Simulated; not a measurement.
The numbers below are computed, except where a source is named.
Pt I, configuration [Xe] 4f14 5d9 6s1.

Code: a radial shooting solver on a logarithmic mesh with Libxc functionals. Model: Dirac Kohn-Sham, BLYP, spin-unpolarised, spherical densities, finite nucleus; open shells fill j = l - 1/2 first; Fermi nuclear charge, rms radius 5.427 fm.

Energy parts (hartree):
| part | energy |
|---|---|
| total | -18443.9131 |
| kinetic | 21089.7372 |
| electron-nucleus | -46363.4248 |
| Hartree | 7187.9362 |
| exchange-correlation | -358.1617 |

Orbitals (lengths in bohr, moments of r in powers of bohr; <r^-3> diverges for s and p1/2; r(max) is where P^2 peaks; r(90%) holds 90 % of the orbital's charge):
1s1/2: occ. 2; eigenvalue (hartree) -2876.723; r(max) 0.01062; r(90%) 0.0313; <1/r> 93.90
2s1/2: occ. 2; eigenvalue (hartree) -505.0065; r(max) 0.06144; r(90%) 0.112; <1/r> 23.03
2p1/2: occ. 2; eigenvalue (hartree) -484.1844; r(max) 0.04532; r(90%) 0.0984; <1/r> 23.00
2p3/2: occ. 4; eigenvalue (hartree) -420.6317; r(max) 0.05258; r(90%) 0.110; <1/r> 18.86; <r^-3> 19620
3s1/2: occ. 2; eigenvalue (hartree) -118.5994; r(max) 0.1729; r(90%) 0.275; <1/r> 8.456
3p1/2: occ. 2; eigenvalue (hartree) -109.2164; r(max) 0.1614; r(90%) 0.266; <1/r> 8.373
3p3/2: occ. 4; eigenvalue (hartree) -95.24717; r(max) 0.1762; r(90%) 0.288; <1/r> 7.295; <r^-3> 4536
3d3/2: occ. 4; eigenvalue (hartree) -79.56099; r(max) 0.1374; r(90%) 0.261; <1/r> 7.193; <r^-3> 790.8
3d5/2: occ. 6; eigenvalue (hartree) -76.54959; r(max) 0.1415; r(90%) 0.267; <1/r> 6.945; <r^-3> 659.3
4s1/2: occ. 2; eigenvalue (hartree) -25.46785; r(max) 0.3903; r(90%) 0.596; <1/r> 3.573
4p1/2: occ. 2; eigenvalue (hartree) -21.48125; r(max) 0.3888; r(90%) 0.607; <1/r> 3.464
4p3/2: occ. 4; eigenvalue (hartree) -18.15290; r(max) 0.4194; r(90%) 0.656; <1/r> 3.090; <r^-3> 1083
4d3/2: occ. 4; eigenvalue (hartree) -11.60920; r(max) 0.4129; r(90%) 0.690; <1/r> 2.885; <r^-3> 168.5
4d5/2: occ. 6; eigenvalue (hartree) -10.99029; r(max) 0.4224; r(90%) 0.707; <1/r> 2.797; <r^-3> 137.4
5s1/2: occ. 2; eigenvalue (hartree) -3.72636; r(max) 0.8697; r(90%) 1.36; <1/r> 1.434
4f5/2: occ. 6; eigenvalue (hartree) -2.63134; r(max) 0.3826; r(90%) 0.828; <1/r> 2.407; <r^-3> 27.95
4f7/2: occ. 8; eigenvalue (hartree) -2.50440; r(max) 0.3872; r(90%) 0.840; <1/r> 2.373; <r^-3> 26.57
5p1/2: occ. 2; eigenvalue (hartree) -2.45361; r(max) 0.9214; r(90%) 1.50; <1/r> 1.306
5p3/2: occ. 4; eigenvalue (hartree) -1.90333; r(max) 1.002; r(90%) 1.66; <1/r> 1.167; <r^-3> 175.3
5d3/2: occ. 4; eigenvalue (hartree) -0.25052; r(max) 1.240; r(90%) 2.63; <1/r> 0.8093; <r^-3> 13.88
6s1/2: occ. 1; eigenvalue (hartree) -0.20774; r(max) 2.390; r(90%) 4.46; <1/r> 0.4333
5d5/2: occ. 5; eigenvalue (hartree) -0.20188; r(max) 1.283; r(90%) 2.81; <1/r> 0.7684; <r^-3> 10.63

The highest occupied level is 5d5/2 at -5.493 eV. The density falls to 0.001 e/bohr^3 at r = 4.38 bohr. For comparison, the ionisation energy in NIST's Atomic Spectra Database is 8.959 eV (measured). In exact Kohn-Sham theory the highest level is minus the ionisation energy, but local and semilocal functionals leave it too shallow, through self-interaction and a potential that decays too fast; potentials with the right tail come closer. Summed over all electrons, <r^2> = 61.92 bohr^2, which gives a Langevin (diamagnetic) susceptibility term of -49 x 10^-6 cm^3/mol. The electron density at the nucleus is 1.975e+06 e/bohr^3.

Beside tabulated values, note that spin-unpolarised runs miss the spin-polarisation part of the exchange energy of open shells.

The calculation behind this needed 0.21 s on one thread (processor not recorded).
